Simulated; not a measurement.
All-electron atom: the rutherfordium ion Rf2+ in [Xe] 4f14 5d10 5f14 6s1 6p6 7s2 7p1 (not the ground configuration). Method: scalar-relativistic Kohn-Sham, exchange-only LDA, spin-unpolarised, spherical densities, finite nucleus; Fermi nuclear charge, rms radius 5.95 fm (estimated from 0.836 A^(1/3) + 0.57 fm); computed with a radial shooting solver on a logarithmic mesh with Libxc functionals.

Local quantities along the radius. ELF = 1/(1 + alpha^2) is the electron localisation function; alpha = (tau - tau_W)/tau_unif compares the Pauli kinetic energy density with that of the uniform gas; r v_xc is r times the local exchange-correlation potential (hartree bohr); 4 pi r^2 rho is in e/bohr; -r V(r) is the screened charge that the Kohn-Sham potential presents (atomic units). tau is taken from the large components.

r (bohr)	ELF	alpha	r v_xc	4 pi r^2 rho	-r V(r)
0.001477	0.999	0.02577	-0.1943	65.41	102.8
0.001733	0.999	0.02983	-0.2159	76.39	102.6
0.002034	0.999	0.03511	-0.2390	88.32	102.4
0.002387	0.998	0.04212	-0.2636	101.0	102.1
0.002779	0.997	0.05109	-0.2881	113.2	101.8
0.003261	0.996	0.06413	-0.3148	125.9	101.4
0.003827	0.993	0.08275	-0.3419	137.5	101.0
0.004491	0.988	0.1101	-0.3690	147.2	100.5
0.00527	0.978	0.1515	-0.3952	154.1	99.87
0.006184	0.956	0.2156	-0.4197	157.4	99.21
0.007257	0.909	0.3166	-0.4421	156.7	98.46
0.008516	0.816	0.4749	-0.4619	152.3	97.60
0.009994	0.664	0.7113	-0.4799	145.6	96.62
0.01173	0.491	1.018	-0.4983	138.8	95.51
0.01376	0.370	1.306	-0.5210	135.2	94.25
0.01615	0.336	1.406	-0.5533	138.0	92.83
0.01895	0.392	1.246	-0.5989	149.2	91.24
0.02224	0.518	0.9640	-0.6571	167.9	89.45
0.0261	0.654	0.7271	-0.7218	189.6	87.45
0.03063	0.736	0.5989	-0.7839	206.9	85.23
0.03594	0.745	0.5857	-0.8339	212.3	82.78
0.04218	0.668	0.7047	-0.8665	203.0	80.09
0.0495	0.508	0.9844	-0.8854	184.5	77.14
0.05809	0.369	1.309	-0.9086	169.9	73.94
0.06817	0.370	1.306	-0.9611	171.4	70.49
0.07936	0.502	0.9960	-1.042	187.9	66.98
0.09313	0.654	0.7267	-1.135	206.3	63.06
0.1093	0.696	0.6615	-1.195	205.6	58.94
0.1282	0.587	0.8386	-1.206	180.0	54.66
0.1505	0.385	1.265	-1.194	148.6	50.25
0.1766	0.341	1.391	-1.227	137.6	45.75
0.2073	0.518	0.9649	-1.331	149.7	41.22
0.2432	0.685	0.6784	-1.431	158.7	36.74
0.2854	0.695	0.6625	-1.450	140.5	32.44
0.3349	0.532	0.9383	-1.373	101.7	28.39
0.3931	0.311	1.487	-1.277	69.66	24.59
0.4613	0.346	1.375	-1.274	58.95	21.00
0.5413	0.570	0.8681	-1.350	59.85	17.65
0.6352	0.647	0.7383	-1.400	56.90	14.57
0.7454	0.583	0.8464	-1.382	46.63	11.86
0.8748	0.486	1.029	-1.319	34.55	9.602
1.027	0.444	1.120	-1.246	24.80	7.794
1.205	0.453	1.099	-1.168	17.41	6.389
1.414	0.440	1.127	-1.071	11.44	5.317
1.659	0.345	1.377	-0.9516	6.836	4.505
1.947	0.214	1.917	-0.8321	3.894	3.892
2.266	0.174	2.182	-0.7497	2.447	3.461
2.66	0.278	1.612	-0.7018	1.710	3.137
3.121	0.480	1.040	-0.6619	1.222	2.901
3.663	0.525	0.9513	-0.6002	0.7767	2.713
4.298	0.369	1.307	-0.5104	0.4070	2.555
5.044	0.164	2.259	-0.4021	0.1696	2.417
5.919	0.047	4.524	-0.2905	0.05449	2.294
6.946	0.009	10.60	-0.1898	0.01296	2.191
8.152	0.001	30.55	-0.1103	0.002166	2.110
9.566	0.000	115.4	-0.05577	0.0002386	2.056

On this mesh the ELF has minima near r = 0.016, 0.058, 0.18, 0.39, 1.0, 2.3 bohr, which separate the shells, and maxima near 0.036 (0.74), 0.11 (0.70), 0.29 (0.69), 0.64 (0.65), 1.2 (0.45), 3.7 (0.52).

Self-consistent cycle (total energy in hartree, residual of the potential): 1: -38406.82352, 3e+01; 2: -38427.20254, 1e+01; 3: -38428.53643, 2e+00; 4: -38427.47416, 5e-01; 5: -38427.54257, 9e-02; 6: -38427.54054, 3e-02; 7: -38427.54175, 8e-03; 8: -38427.54177, 2e-03; 9: -38427.54178, 3e-04; 10: -38427.54178, 9e-05; 11: -38427.54178, 2e-05; 12: -38427.54178, 2e-07; 13: -38427.54178, 1e-07; 14: -38427.54178, 7e-09.

The run behind this needed 0.19 s on one thread of Arm Neoverse V2. The host was shared with other jobs.
